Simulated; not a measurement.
Reactions of `OBCF`.

Calculated with an electronic-structure code (gas phase, PBE0-D4/def2-TZVP geometries, no zero-point term in ΔE). CCSD(T)/CBS adds triple-zeta CCSD(T) − MP2 to the extrapolated MP2 energy (def2 sets, frozen cores). This one scheme is used for every species. DFT in def2-TZVPP. def2 core potentials past Kr. For Ge, I, In outer-core shells are correlated without core-valence functions, which leaves a few kJ/mol of doubt a bond. Scalar relativity is left out up to krypton. One conformer a species, not always the lowest. Close contacts that the SMILES don't draw, and that count in the energies: Al···F 2.14 Å in `FC[BH][AlH2]`.

```tsv
reaction	ωB97M-V (kJ/mol)	B2PLYP (kJ/mol)	HF/CBS(def2) (kJ/mol)	PBE-D4 (kJ/mol)
`OBCF` + `[F][GeH]([AlH2])[SiH3]` → `FC[BH][AlH2]` + `[OH][GeH]([F])[SiH3]`	132	138	143	139
`OBCF` + `N#CO` → `N#COBO` + fluoromethane	-126	-132	-143	-121
`OBCF` + `[OH][AlH][OH]` → `[OH][AlH][O]CF` + `BO`	38	37	29	39
`OBCF` + `[CH3][In]([F])[I]` → `FCBI` + `[CH3][In]([OH])[F]`	194	191	222	180
`OBCF` + CH₃SH → `CSBO` + fluoromethane	-72	-76	-66	-80
`OBCF` + HCl → `OBCCl` + H–F	-42	-41	-23	-47
`OBCF` + ethanol → `CCOBO` + fluoromethane	-143	-147	-153	-138
`OBCF` + `FCOC(F)F` → `OBOCF` + `FCC(F)F`	-136	-140	-143	-132
`OBCF` + `[F][AlH2]` → `O[BH][AlH][F]` + fluoromethane	42	38	42	30
`OBCF` + `CB(O)O` → `CB(O)OCF` + `BO`	37	38	31	39
```

Task: Give the CCSD(T)/CBS values in the same order. (Best estimate.)

Result: Computed: 133, -130, 41, 185, -77, -52, -145, -141, 35, 39 kJ/mol.

Largest T1 diagnostic: 0.016, for `[CH3][In]([OH])[F]`.

Wall times of runs on species here (2 to 12 atoms): PBE-D4/def2-TZVPP single point (27 runs), 0.2 to 3 s each; B97M-V/def2-TZVPP single point (25 runs), 0.45 to 12 s each; PBE0-D4/def2-TZVP relaxation (27 runs), 0.65 s to 2 min each; PBE0-D4/def2-TZVP vibrational analysis (25 runs), 1.2 s to 3.7 min each. They ran on 2 to 4 threads of various AMD EPYC, Arm Neoverse and Intel Xeon processors (where recorded). Some hosts were shared with other jobs. The program was a development build.
